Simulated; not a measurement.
V13+, configuration [He] 2s1 2p6 3d1 (not the ground configuration). All-electron calculation, non-relativistic Kohn-Sham, BLYP, spin-polarised, spherical densities, point nucleus; open shells are filled with parallel spins first. Program: a radial shooting solver on a logarithmic mesh with Libxc functionals.

Normalised radial functions P(r) = r R(r), r in bohr:

r         2s down   2p up  3d down
0.003791   0.2284  0.0053   0.0000
0.004743   0.2794  0.0082   0.0000
0.005934   0.3398  0.0127   0.0000
0.007423   0.4103  0.0196   0.0001
0.009213   0.4878  0.0295   0.0001
0.01153    0.5768  0.0450   0.0003
0.01442    0.6718  0.0681   0.0005
0.01804    0.7670  0.1024   0.0010
0.02239    0.8502  0.1502   0.0018
0.02801    0.9139  0.2207   0.0034
0.03505    0.9352  0.3194   0.0062
0.04384    0.8899  0.4537   0.0115
0.05441    0.7578  0.6226   0.0203
0.06808    0.5064  0.8408   0.0362
0.08517    0.1278  1.0972   0.0632
0.1066    -0.3634  1.3728   0.1073
0.1322    -0.8953  1.6240   0.1738
0.1654    -1.4175  1.8195   0.2765
0.207     -1.7932  1.8910   0.4212
0.259     -1.9163  1.7935   0.6091
0.3214    -1.7564  1.5341   0.8200
0.4021    -1.3577  1.1422   1.0370
0.503     -0.8649  0.7202   1.1970
0.6293    -0.4383  0.3697   1.2337
0.781     -0.1750  0.1527   1.1089
0.9771    -0.0483  0.0446   0.8312
1.222     -0.0087  0.0087   0.4984
1.529     -0.0009  0.0010   0.2259
1.898     -0.0001  0.0001   0.0749
2.375     0.0000  0.0000   0.0154

2s down (empty): eigenvalue -972.20 eV, 1 radial node at r = 0.0907 bohr, <r> = 0.303 bohr, 90 % of the charge inside 0.468 bohr. 2p up: eigenvalue -894.30 eV, 0 radial nodes, <r> = 0.266 bohr, 90 % of the charge inside 0.433 bohr. 3d down (empty): eigenvalue -291.60 eV, 0 radial nodes, <r> = 0.703 bohr, 90 % of the charge inside 1.07 bohr.

Cost: the calculation behind this took 0.1 s of wall time on one thread (processor not recorded).
